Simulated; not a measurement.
Lr I, configuration [Rn] 5f14 7s2 7p1.

Method: non-relativistic Kohn-Sham, Slater X-alpha with alpha = 0.667, spin-unpolarised, spherical densities, point nucleus; relativity is left out, which matters for an element this heavy; computed with a radial shooting solver on a logarithmic mesh with Libxc functionals.

Energy parts (hartree):
| part | energy |
|---|---|
| total | -33540.6187 |
| kinetic | 33540.6187 |
| electron-nucleus | -79626.5933 |
| Hartree | 13047.7389 |
| exchange | -502.3831 |

Orbitals (lengths in bohr, moments of r in powers of bohr; r(90%) holds 90 % of the orbital's charge):
orbital  occ.  eigenvalue (hartree)   <1/r>  r(90%)
1s          2             -4665.038   102.4  0.0261
2s          2             -827.7375   24.40  0.0935
2p          6             -804.0888   24.46  0.0829
3s          2             -216.2193   9.706   0.219
3p          6             -204.3115   9.681   0.212
3d         10             -181.9853   9.647   0.189
4s          2             -57.58828   4.494   0.448
4p          6             -51.86379   4.427   0.450
4d         10             -41.10768   4.295   0.449
4f         14             -26.01223   4.098   0.436
5s          2             -12.66891   2.162   0.890
5p          6             -10.29016   2.074   0.926
5d         10              -6.03465   1.878    1.02
5f         14              -0.91396   1.426    1.44
6s          2              -1.72977  0.8952    2.05
6p          6              -1.07197  0.7906    2.34
7s          2              -0.15853  0.3087    5.89
7p          1              -0.05963  0.2335    8.00

The highest occupied level is 7p at -1.623 eV. Virial ratio -V/T = 2.00000. Summed over all electrons, <r^2> = 118.9 bohr^2, which gives a Langevin (diamagnetic) susceptibility term of -94.2 x 10^-6 cm^3/mol. The electron density at the nucleus is 7.908e+05 e/bohr^3.

The run behind this took 0.13 s (wall time) on one thread (processor not recorded).
